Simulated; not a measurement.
Values are calculated unless marked as measured or tabulated.
All-electron atom: Nb in [Kr] 5s(up 0.5, down 0.5) 4d(up 3, down 1) (fractional occupations, a model configuration).

Code: a radial shooting solver on a logarithmic mesh with Libxc functionals. Model: scalar-relativistic Kohn-Sham, BLYP, spin-polarised, spherical densities, point nucleus.

Energy parts (hartree):
| part | energy |
|---|---|
| total | -3820.15178 |
| kinetic | 3933.55438 |
| electron-nucleus | -9203.08011 |
| Hartree | 1568.58232 |
| exchange-correlation | -119.20837 |

Orbitals (lengths in bohr, moments of r in powers of bohr; <r^-3> diverges for s and p1/2):
1s down: occ. 1; eigenvalue (hartree) -691.3317; <r^2> 0.001757; <1/r> 42.40
1s up: occ. 1; eigenvalue (hartree) -691.3316; <r^2> 0.001757; <1/r> 42.40
2s up: occ. 1; eigenvalue (hartree) -96.69536; <r^2> 0.02944; <1/r> 9.526
2s down: occ. 1; eigenvalue (hartree) -96.68946; <r^2> 0.02944; <1/r> 9.526
2p up: occ. 3; eigenvalue (hartree) -86.35023; <r^2> 0.02318; <1/r> 9.273; <r^-3> 2347
2p down: occ. 3; eigenvalue (hartree) -86.34584; <r^2> 0.02318; <1/r> 9.274; <r^-3> 2348
3s up: occ. 1; eigenvalue (hartree) -16.11610; <r^2> 0.2253; <1/r> 3.251
3s down: occ. 1; eigenvalue (hartree) -16.11282; <r^2> 0.2253; <1/r> 3.251
3p up: occ. 3; eigenvalue (hartree) -12.73609; <r^2> 0.2317; <1/r> 3.090; <r^-3> 384.1
3p down: occ. 3; eigenvalue (hartree) -12.73244; <r^2> 0.2316; <1/r> 3.090; <r^-3> 384.0
3d up: occ. 5; eigenvalue (hartree) -7.20844; <r^2> 0.2264; <1/r> 2.854; <r^-3> 50.52
3d down: occ. 5; eigenvalue (hartree) -7.20287; <r^2> 0.2262; <1/r> 2.854; <r^-3> 50.51
4s up: occ. 1; eigenvalue (hartree) -2.15374; <r^2> 1.526; <1/r> 1.172
4s down: occ. 1; eigenvalue (hartree) -2.11950; <r^2> 1.518; <1/r> 1.177
4p up: occ. 3; eigenvalue (hartree) -1.27725; <r^2> 1.957; <1/r> 1.029; <r^-3> 52.14
4p down: occ. 3; eigenvalue (hartree) -1.23908; <r^2> 1.948; <1/r> 1.033; <r^-3> 52.71
5s up: occ. 0.5; eigenvalue (hartree) -0.15124; <r^2> 15.50; <1/r> 0.3497
5s down: occ. 0.5; eigenvalue (hartree) -0.13403; <r^2> 16.83; <1/r> 0.3350
4d up: occ. 3; eigenvalue (hartree) -0.12169; <r^2> 6.048; <1/r> 0.6331; <r^-3> 2.826
4d down: occ. 1; eigenvalue (hartree) -0.08581; <r^2> 6.984; <1/r> 0.6114; <r^-3> 2.671

The highest occupied level is 4d down at -2.335 eV. Spin moment in Bohr magnetons: 2. Summed over all electrons, <r^2> = 60.35 bohr^2, which gives a Langevin (diamagnetic) susceptibility term of -47.8 x 10^-6 cm^3/mol.

Time and hardware: the calculation behind this needed 2.8 s of wall time on one thread (processor not recorded).
